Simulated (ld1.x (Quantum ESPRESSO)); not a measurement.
**Cutoff test, potassium, ultrasoft**

```
Element                 : K (Z = 19)
Generator               : ld1.x (Quantum ESPRESSO) 7.5
Type                    : ultrasoft
Functional              : PBEsol
Relativity              : scalar-relativistic
Frozen core             : [Ne]
Valence charge          : 9
Reference configuration : 3s2 3p6 3d0.5 4s0.5 4p0
Partial waves           : 3s (bound): rcut 1.70, rcutus 1.90 bohr; 4s (bound): rcut 1.70, rcutus 1.90 bohr; 3p (bound): rcut 2.55, rcutus 3.20 bohr; 4p (bound, empty): rcut 2.55, rcutus 3.20 bohr; 3d (bound): rcut 3.65, rcutus 4.80 bohr; 3d channel at 2.3 Ry: rcut 3.65, rcutus 4.80 bohr
Local potential         : all-electron potential smoothed inside 4.30 bohr (lloc = -1)
Core correction         : a·sin(br)/r model core, default radius (core density twice the valence density)
Augmentation charge     : PSQ, inside the norm-conserving radii
```

The pseudo-atom Hamiltonian at the reference potential is diagonalised in spherical Bessel functions j_l(qr) that vanish at 20 bohr, with q² up to the cutoff. All-electron valence levels (Ry): 3s -2.6679, 4s -0.2069, 3p -1.4572, 4p -0.0921, 3d -0.0284.

Question: How do the lowest levels (Ry) of each channel move with the cutoff, and are there ghosts?

Answer:

```tsv
cutoff (Ry)	s #1	s #2	p #1	p #2	p #3	d #1	d #2	f #1	f #2	Σ f·Δε (mRy)
8	-2.6121	-0.1870	-1.4569	-0.0745	0.0272	-0.0249	0.0408	0.0471	0.1707	123.2
10	-2.6494	-0.1958	-1.4570	-0.0817	0.0205	-0.0249	0.0408	0.0471	0.1707	43.3
12	-2.6631	-0.2012	-1.4571	-0.0897	0.0142	-0.0249	0.0408	0.0471	0.1707	12.9
18	-2.6676	-0.2062	-1.4572	-0.0915	0.0129	-0.0249	0.0408	0.0471	0.1707	0.9
21	-2.6677	-0.2066	-1.4572	-0.0917	0.0128	-0.0249	0.0408	0.0471	0.1707	0.6
25	-2.6677	-0.2068	-1.4572	-0.0917	0.0127	-0.0249	0.0408	0.0471	0.1707	0.4
400	-2.6679	-0.2069	-1.4572	-0.0918	0.0127	-0.0249	0.0408	0.0471	0.1707	0.0
```

Result: no extra level below or beside the all-electron valence levels (s, p, d, f tested); 10 mRy is reached at 15 Ry and 1 mRy at 18 Ry.

Test run stopped at test 4 of 7 (negative rho), 1 before it not solved.

Timing: the run behind this took 1.6 s of wall time on one thread (processor not recorded).
